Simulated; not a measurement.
Computed with an electronic-structure code on PBE0-D4/def2-TZVP structures; ΔE is electronic, products minus reactants. CBS: MP2 limit from def2 TZ/QZ plus the TZ coupled-cluster correction, frozen cores. DFT in def2-TZVPP. B3LYP here is the variant with VWN-RPA as its local correlation; programs differ in this. Elements past krypton have def2 core potentials. For In, Sn outer-core shells are correlated without core-valence functions, which leaves a few kJ/mol of doubt a bond. Each species was taken in one conformer, which may not be the lowest.

`CC(C)[O][InH2]` + `[CH3][SnH]([OH])[SH]` → `C[O][SnH]([CH3])[SH]` + `CC[O][InH2]`  (substitution at a C–C bond)

```tsv
level	ΔE (kJ/mol)	difference from CCSD(T)/CBS
PBE-D4	73.8	-6.5
r2SCAN-D4	77.1	-3.2
PBE0-D4	76.1	-4.2
B3LYP-D4	71.2	-9.1
ωB97X-V	74.5	-5.8
ωB97M-V	77.6	-2.7
B2PLYP	76.8	-3.5
r2SCAN	77.2	-3.1
HF/def2-TZVPP	70.7	-9.6
MP2/def2-TZVPP	85.4	5.1
SCS-MP2/def2-TZVPP	80.1	-0.2
CCSD/def2-TZVPP	79.1	-1.2
HF/def2-QZVPP	70.4	-9.9
SCS-MP2/def2-QZVPP	80.6	0.3
HF/CBS(def2)	70.3	-10.0
CCSD/CBS(def2)	79.7	-0.6
CCSD(T)/CBS	80.3	0
```

Largest T1 diagnostic among the species: 0.016.

In def2-TZVPP, CCSD(T) changes the Hartree–Fock value by +9.0 kJ/mol (the triples alone add +0.6 kJ/mol) and MP2 changes it by +14.7 kJ/mol.

CCSD(T)/CBS has its own doubt, a few kJ/mol and more with outer-core shells, so smaller differences from it don't rank the levels.

Wall times of runs on species here (10 to 14 atoms): PBE0-D4/def2-TZVPP single point (4 runs), 1.8 to 4.4 s each on 2 to 4 threads, plus one NVIDIA H100 GPU for 2 of the runs; PBE0-D4/def2-TZVP vibrational analysis (3 runs), 1.9 to 5.3 min each on 2 to 4 threads, plus one NVIDIA H100 GPU for one of the runs. They ran on AMD EPYC 7R13 or Intel Xeon Platinum 8259CL (where recorded). Some hosts and some GPUs were shared, and the program was a development build.
